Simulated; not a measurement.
Reactions of C$_{3}$H$_{9}$NSi, SMILES `CNC1C[SiH2]1`.

Computed with an electronic-structure code on PBE0-D4/def2-TZVP structures; ΔE is electronic, products minus reactants. CCSD(T)/CBS adds triple-zeta CCSD(T) − MP2 to the extrapolated MP2 energy (def2 sets, frozen cores). This one scheme is used for every species. DFT in def2-TZVPP. B3LYP here is the variant with VWN-RPA as its local correlation; programs differ in this. def2 core potentials past Kr. For Cd, Ti outer-core shells are correlated without core-valence functions, which leaves a few kJ/mol of doubt a bond. Scalar relativity is left out up to krypton. Each species was taken in one conformer, which may not be the lowest.

```json
{"reaction": "`CNC1C[SiH2]1` + `[OH][Cd][F]` → `C[O][Cd][F]` + `NC1C[SiH2]1`", "CCSD(T)/CBS(def2) (kJ/mol)": "43"}
{"reaction": "`CNC1C[SiH2]1` + `[OH][Ti]([OH])([F])[F]` → `C[O][Ti]([OH])([F])[F]` + `NC1C[SiH2]1`", "CCSD(T)/CBS(def2) (kJ/mol)": "13"}
{"reaction": "`CNC1C[SiH2]1` → `C=CN(C)[SiH3]`", "CCSD(T)/CBS(def2) (kJ/mol)": "?"}
{"reaction": "`CNC1C[SiH2]1` + `BCl` → `ClBC1C[SiH2]1` + CH₃NH₂", "CCSD(T)/CBS(def2) (kJ/mol)": "-123"}
{"reaction": "`CNC1C[SiH2]1` → `C/C(N)=C\\[SiH3]`", "CCSD(T)/CBS(def2) (kJ/mol)": "-116"}
```

Problem. Fill in the missing values. (Best estimate.)

Solution. The calculation gave: `CNC1C[SiH2]1` → `C=CN(C)[SiH3]`: -118.6 kJ/mol.

Largest T1 diagnostic: 0.023, for `[OH][Ti]([OH])([F])[F]`.

Wall times of runs on species here: CCSD(T)/def2-TZVPP single point (11 runs), 1.1 s to 8.4 min each. They ran on 2 to 4 threads of various AMD EPYC, Arm Neoverse and Intel Xeon processors (where recorded), plus one NVIDIA H100 GPU for 2 of the runs. Some shared hosts and GPUs; development build.
